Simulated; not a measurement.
Input (RI-MP2/def2-QZVPP): A basis named .json is the Basis Set Exchange file of that set.

Input:
```yaml
crystal:
  periodic: [false, false, false]
  atoms:
    - {symbol: N, position_ang: [-0.00000000, -0.00000000, -1.03778016]}
    - {symbol: S, position_ang: [0.00000000, 0.00000000, 0.45402882]}
basis:
  gaussian:
    orbitals: def2-QZVPP.json
    fitting: {mean_field: def2-universal-jkfit, correlation: def2-QZVPP-RIFIT.json}
magnetization: {spin_polarized: true, initial_magnetization: 1}
correlation: {method: mp2, electrons: outside_noble_gas}
```

End of the output:

```
WARN dft: RAYON_NUM_THREADS=1 ignored (pool sized by the plan → 1); use --threads N
Functional definition: HF
integrals: 0.04 GiB planned
205 factors; integrals over basis functions are off by at most 1.3e0 eV
308 factors; integrals over basis functions are off by at most 6.6e-1 eV
mean field: 0.19 GiB planned
mean field evaluation 1: about -12296.7209 eV, gradient 1.7e1 eV
mean field evaluation 2: about -12297.1900 eV, gradient 1.6e1 eV
mean field evaluation 4: about -12298.3959 eV, gradient 1.1e0 eV
mean field evaluation 8: about -12298.4349 eV, gradient 4.7e-1 eV
mean field evaluation 16: about -12298.4115 eV, gradient 1.8e0 eV
mean field evaluation 32: about -12298.6681 eV, gradient 2.5e-6 eV
mean field -12298.66805691 eV, -451.9677147549 hartree, gradient 4.0e-6 eV, S^2 1.184978; 5 other end points of the search recorded, 0 dependent functions left out
6 core orbitals not correlated
reference -12298.66805691 eV, -451.9677147549 hartree; 6, 5 occupied and 115, 116 virtual orbitals, 308 factors
second order -9.06970907 eV of doubles, -0.00000000 eV of singles
Total energy: -12307.73776598 eV, -452.3010204156 hartree
```

The determinant is spin-contaminated: <S^2> is 1.18 against 0.75 for a pure state.
